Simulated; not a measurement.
## Which isomer of CH6Al2O gives these data?

These gas-phase data were calculated for one isomer of CH6Al2O at PBE0-D3(BJ)/def2-SVP (harmonic, unscaled wavenumbers; equilibrium rotational constants with average atomic masses):

* rotational constants: 7.273, 3.987, 2.727 GHz
* all wavenumbers above 1500 cm⁻¹: 3937, 3149, 3084, 1959, 1882, 1875
* dipole moment: 3.79 D (PBE0/def2-TZVPD)

Candidates:

(1) `[CH2]1[AlH][OH+][AlH2-]1`, a singlet
(2) `[CH3][AlH][O][AlH2]`, a singlet

**Question.** Which candidate do the data belong to?

**Answer.** Candidate (1). The band at 3937 cm⁻¹ lies where the O–H stretch is expected; (2) has no mode between 3300 and 4000 cm⁻¹.

The same quantities for all candidates:

```
     rotational constants (GHz)         wavenumbers above 1500 cm⁻¹  dipole (D)  E above the lowest, PBE0-D3(BJ)/def2-SVP (kcal/mol)
(1)         7.273, 3.987, 2.727  3937, 3149, 3084, 1959, 1882, 1875        3.79                                                 17.8
(2)          15.29, 1.732, 1.61  3161, 3135, 3044, 1951, 1949, 1937        0.74                                                  0.0
```

Harmonic stretches to hydrogen usually lie a few per cent above observed fundamentals. Each candidate is one conformer. Programs: an electronic-structure code.

Timing: 6 timed runs behind this (inputs of 10 atoms) took 6.6 to 67 s of wall time each (median 39 s), on 2 threads of Arm Neoverse V2. Launch command: `dft run input.yaml --threads 2 --pin off --max-ram 4350MiB --events-out events.jsonl --progress --plain --runs-dir runs`. The hosts were shared with other jobs. The program was a development build.
